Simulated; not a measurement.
The fermium ion Fm+, 99 electrons, occupied as [Rn] 5f11 6d1 7s1 (not the ground configuration). Calculated with a radial shooting solver on a logarithmic mesh with Libxc functionals: Dirac Kohn-Sham, LDA (Slater exchange, Perdew-Wang correlation), spin-unpolarised, spherical densities, point nucleus; open shells fill j = l - 1/2 first.

Normalised radial functions P(r) = r R(r) (large component), r in bohr:

r,6s1/2,5f5/2
0.0009413,0.0883,0.0000
0.001509,0.1127,0.0000
0.002439,0.1369,0.0000
0.00391,0.1504,0.0000
0.006268,0.1355,0.0001
0.01013,0.0657,0.0003
0.01624,-0.0672,0.0015
0.02604,-0.2031,0.0071
0.04208,-0.1614,0.0311
0.06746,0.1550,0.1117
0.1081,0.2743,0.3045
0.1748,-0.2762,0.5383
0.2802,-0.2025,0.3903
0.4492,0.6024,-0.3805
0.726,-0.2814,-1.0257
1.164,-1.0882,-0.8559
1.866,-0.5002,-0.3935
3.015,-0.0589,-0.1066
4.834,-0.0013,-0.0151
7.75,0.0000,-0.0007

6s1/2: eigenvalue -70.582 eV, 5 radial nodes at r = 0.0131, 0.0552, 0.142, 0.311, 0.662 bohr, <r> = 1.24 bohr, 90 % of the charge inside 1.77 bohr. 5f5/2: eigenvalue -17.162 eV, 1 radial node at r = 0.367 bohr, <r> = 1.06 bohr, 90 % of the charge inside 1.70 bohr.

The run behind this took 0.27 s (wall time) on one thread (processor not recorded).
